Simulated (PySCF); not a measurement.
Gas-phase reaction: 2 SbH₃ + C₄H₆ (cyclic) → 2 Sb + 2 C₂H₆

Computed with PySCF and rigid-rotor harmonic-oscillator thermochemistry at 1 bar. † marks an energy on the PBE0/def2-TZVP geometry and frequencies. CCSD(T) freezes the core. Open shells (unrestricted): Sb (multiplicity 4); the rest are closed-shell singlets. Sb: scalar-relativistic def2 core potential, no spin-orbit coupling. CCSD(T) isn't extrapolated to the basis-set limit.

```json
[
 {"level": "CCSD(T)/def2-SVP†", "ΔH°(298 K), kJ": "-167"},
 {"level": "HF/def2-TZVP†", "ΔH°(298 K), kJ": "-351"},
 {"level": "M06-2X/def2-TZVP†", "ΔH°(298 K), kJ": "(withheld)"},
 {"level": "PBE/def2-TZVP†", "ΔH°(298 K), kJ": "(withheld)"},
 {"level": "ωB97X-V/def2-TZVP†", "ΔH°(298 K), kJ": "-12"}
]
```

Question: Some entries are withheld; supply them.

Answer: 
- M06-2X/def2-TZVP†, ΔH°(298 K), kJ: -216
- PBE/def2-TZVP†, ΔH°(298 K), kJ: -21
